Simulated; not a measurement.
Starting geometry of a relaxation: CH4ClSi (charge +1), drawn as [SiH2+]CCl.

```xyz
7

C     -0.7892    -0.1143    -0.1102
Cl    -1.7418     0.8152     1.0684
Si     1.0291     0.1844     0.1872
H     -1.0538     0.2097    -1.1377
H     -1.0101    -1.1952     0.0055
H      1.7530     1.0118    -0.7890
H      1.8129    -0.9115     0.7758
```
Charge +1, spin multiplicity 1.

The numbers are results of PBE/def2-TZVP, restricted, not measurements.

After 11 energy evaluations the energy has fallen by 1.20 eV and it rearranges, SMILES C1[SiH2][Cl+]1. Against the intended bonding: Newly counted as bonds: Cl2–Si3 (2.98 → 2.20 Å). The end point (Cs): minimum.

Final geometry:
```xyz
7

C     -0.7886    -0.3318    -0.3776
Cl    -0.9002     0.8598     1.0911
Si     0.9349     0.1245     0.1172
H     -1.2739     0.1493    -1.2315
H     -1.2293    -1.2830    -0.0660
H      1.5974     1.2448    -0.5836
H      1.6599    -0.7635     1.0505
```

Another start of this set ends 1.45 eV lower at this level (bonds 1 Cl–Si, 3 C–H, 1 C–Si, 1 H–Si; Cs). Bonds are judged by distance (1.2 times the sum of covalent radii, 1.32 for bridging hydrogen, 1.5 where pieces are held stiffly; atoms across a flat four-ring of two O, N, S or halogen bridges, and doubly bridged s-block atoms, are not joined).
